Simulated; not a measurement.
Consider the cleavage of the Si–B bond: `FB(F)[Si](Cl)(Cl)Cl` + `C=CS` → `C=CS[Si](Cl)(Cl)Cl` + `FBF`.

Isolated molecules relaxed with PBE0-D4/def2-TZVP; ΔE leaves out vibrations. CBS: MP2 limit from def2 TZ/QZ plus the TZ coupled-cluster correction, frozen cores. This one scheme is used for every species. DFT in def2-TZVPP. B3LYP here is the variant with VWN-RPA as its local correlation; programs differ in this. One conformer a species, not always the lowest.

`FB(F)[Si](Cl)(Cl)Cl`:

```xyz
7

F     1.461   -1.660   -0.441
B     1.169   -0.475    0.042
F     2.138    0.223    0.589
Si   -0.715    0.277   -0.035
Cl   -1.967   -0.992   -1.010
Cl   -0.688    2.066   -1.007
Cl   -1.397    0.562    1.863
```

`C=CS`:

Cartesian coordinates in Å:
```
C 0.597 0.006 0.973
C -0.264 0.089 -0.033
S 0.108 -0.409 -1.670
H 1.601 -0.383 0.846
H 0.309 0.333 1.964
H -1.262 0.483 0.119
H -1.089 -0.120 -2.198
```

`C=CS[Si](Cl)(Cl)Cl`:

Z-matrix (Å, degrees):
```
Si
Cl 1 2.028
Cl 1 2.033 2 109.2
S 1 2.108 2 104.1 3 -121.3
Cl 1 2.032 2 109.5 3 117.6
C 4 1.760 1 105.9 2 -178.4
C 6 1.325 4 130.5 1 -4.2
H 6 1.086 4 109.2 1 175.9
H 7 1.083 6 119.2 4 179.9
H 7 1.082 6 123.9 4 -0.1
```

`FBF`:

Z-matrix (Å, degrees):
```
B
F 1 1.313
F 1 1.313 2 118.1
H 1 1.191 2 121.0 3 180.0
```

```csv
level,ΔE (kJ/mol),difference from CCSD(T)/CBS
r2SCAN-D4,-80.3,5.8
PBE0-D4,-79.6,6.5
B3LYP-D4,-81.7,4.4
PBE,-66.5,19.6
r2SCAN,-77.9,8.2
B3LYP,-66.8,19.3
SCS-MP2/def2-TZVPP,-88.6,-2.5
CCSD/def2-TZVPP,-78.1,8.0
HF/def2-QZVPP,-71.3,14.8
MP2/CBS(def2),-101.1,-15.0
CCSD(T)/CBS,-86.1,0
```

Largest T1 diagnostic among the species: 0.013.

The D4 term adds −14.9 kJ/mol with B3LYP and −8.2 kJ/mol with PBE0; it sums over pairs of atoms, weighted by their polarisabilities, and B3LYP, whose exchange is more repulsive, gets the larger term. From PBE to PBE0 (25 % exact exchange), in def2-TZVPP and without D4, ΔE moves by −4.9 kJ/mol. In def2-TZVPP, CCSD(T) changes the Hartree–Fock value by −10.1 kJ/mol (the triples alone add −3.5 kJ/mol) and MP2 changes it by −25.1 kJ/mol.

CCSD(T)/CBS has its own doubt, a few kJ/mol and more with outer-core shells, so smaller differences from it don't rank the levels.

Wall-clock times of runs on species here (4 to 10 atoms): PBE0-D4/def2-TZVPP single point (4 runs), 0.6 to 8 s each on 2 to 4 threads, plus one NVIDIA H100 GPU for one of the runs; r2SCAN-D4/def2-TZVPP single point (4 runs), 1.1 to 11 s each on 2 to 4 threads, plus one NVIDIA H100 GPU for one of the runs; PBE0-D4/def2-TZVP relaxation (4 runs), 4.5 to 59 s each on 2 to 4 threads, plus one NVIDIA H100 GPU for one of the runs; CCSD(T)/def2-QZVPP single point (2 runs), 46 s to 5.6 min each on 2 to 4 threads. They ran on AMD EPYC 7R13 or Intel Xeon Platinum 8488C (where recorded). Some hosts and some GPUs were shared with other jobs. The program was a development build.
